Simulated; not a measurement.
Po12+, configuration [Xe] 4f14 5d4 (the NIST ground configuration). All-electron calculation, Dirac Kohn-Sham, LB94 model potential, spin-unpolarised, spherical densities, finite nucleus; open shells fill j = l - 1/2 first; Fermi nuclear charge, rms radius 5.5628 fm. Program: a radial shooting solver on a logarithmic mesh with Libxc functionals.

Normalised radial functions P(r) = r R(r) (large component), r in bohr:

r            5p1/2    5p3/2
0.0007903   0.0119   0.0013
0.0009127   0.0137   0.0018
0.001054    0.0158   0.0023
0.001217    0.0182   0.0030
0.001395    0.0209   0.0039
0.001611    0.0242   0.0050
0.00186     0.0282   0.0065
0.002148    0.0329   0.0085
0.002461    0.0381   0.0109
0.002842    0.0447   0.0141
0.003283    0.0525   0.0181
0.003791    0.0617   0.0233
0.004343    0.0721   0.0295
0.005016    0.0850   0.0377
0.005793    0.1003   0.0480
0.00669     0.1181   0.0607
0.007665    0.1376   0.0753
0.008852    0.1612   0.0940
0.01022     0.1879   0.1163
0.01181     0.2174   0.1425
0.01353     0.2473   0.1708
0.01562     0.2801   0.2040
0.01804     0.3123   0.2398
0.02083     0.3411   0.2762
0.02387     0.3620   0.3088
0.02757     0.3729   0.3374
0.03184     0.3668   0.3549
0.03677     0.3376   0.3550
0.04212     0.2839   0.3328
0.04865     0.1959   0.2797
0.05618     0.0758   0.1922
0.06489    -0.0704   0.0706
0.07434    -0.2201  -0.0692
0.08585    -0.3698  -0.2284
0.09915    -0.4815  -0.3741
0.1145     -0.5228  -0.4742
0.1312     -0.4725  -0.4966
0.1515     -0.3128  -0.4198
0.175      -0.0562  -0.2333
0.2021      0.2530   0.0397
0.2315      0.5282   0.3270
0.2674      0.7210   0.5870
0.3088      0.7416   0.7208
0.3566      0.5561   0.6686
0.4086      0.2099   0.4353
0.4718     -0.2661   0.0327
0.5449     -0.7465  -0.4419
0.6293     -1.1188  -0.8760
0.721      -1.3011  -1.1593
0.8327     -1.2954  -1.2724
0.9616     -1.1200  -1.1944
1.111      -0.8474  -0.9758
1.272      -0.5743  -0.7104
1.469      -0.3295  -0.4406
1.697      -0.1605  -0.2330
1.96       -0.0650  -0.1030
2.245      -0.0228  -0.0396
2.593      -0.0060  -0.0115
2.995      -0.0012  -0.0026
3.459      -0.0002  -0.0004
3.963      0.0000  -0.0001
4.576      0.0000  0.0000

5p1/2: eigenvalue -338.93 eV, 3 radial nodes at r = 0.0607, 0.180, 0.436 bohr, <r> = 0.823 bohr, 90 % of the charge inside 1.17 bohr. 5p3/2: eigenvalue -307.94 eV, 3 radial nodes at r = 0.0697, 0.198, 0.477 bohr, <r> = 0.895 bohr, 90 % of the charge inside 1.27 bohr.

Cost: the calculation behind this took 0.12 s of wall time on one thread (processor not recorded).
